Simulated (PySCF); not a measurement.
Input for PySCF:
```python
from pyscf import gto, scf, mcscf, mrpt
import numpy

mol = gto.M(
    atom='''
F    -0.07453400    2.60206525   -0.03446868
C    -0.00783671    0.27358813   -0.00362413
Cl    1.47350497   -0.42079550    0.04394870
Cl   -1.44697337   -0.50545200   -0.03167901
''',
    basis='6-31g',
    charge=1,
    verbose=4,
)

mf = scf.RHF(mol)
mf.kernel()
mc = mcscf.CASSCF(mf, 3, 2)
mc.fix_spin_(ss=0.0)
mc.kernel()
occ = numpy.linalg.eigvalsh(mc.fcisolver.make_rdm1(mc.ci, mc.ncas, mc.nelecas))[::-1]
ss = mc.fcisolver.spin_square(mc.ci, mc.ncas, mc.nelecas)[0]
print('natural occupations', occ.round(4), ' <S^2>', round(ss, 4))
e2 = mrpt.NEVPT(mc).kernel()
print('E(NEVPT2) = %.10f' % (mc.e_tot + e2))
```

### Question
Predict the total energy from CASSCF(2,3)+NEVPT2/6-31G (PySCF).

### Answer
-1055.9265 Eh

### Question
Give the natural occupations of the active orbitals at the level CASSCF(2,3)+NEVPT2/6-31G.

### Answer
1.46, 0.54, 0.00

### Question
Give the SCF-reference HOMO-LUMO gap at the level CASSCF(2,3)+NEVPT2/6-31G.

### Answer
9.60 eV

### Question
Estimate the SCF-reference Mulliken (on the basis functions themselves) charges in atom order that CASSCF(2,3)+NEVPT2/6-31G returns for this input.

### Answer
F1 -0.05, C2 -0.10, Cl3 0.57, Cl4 0.57
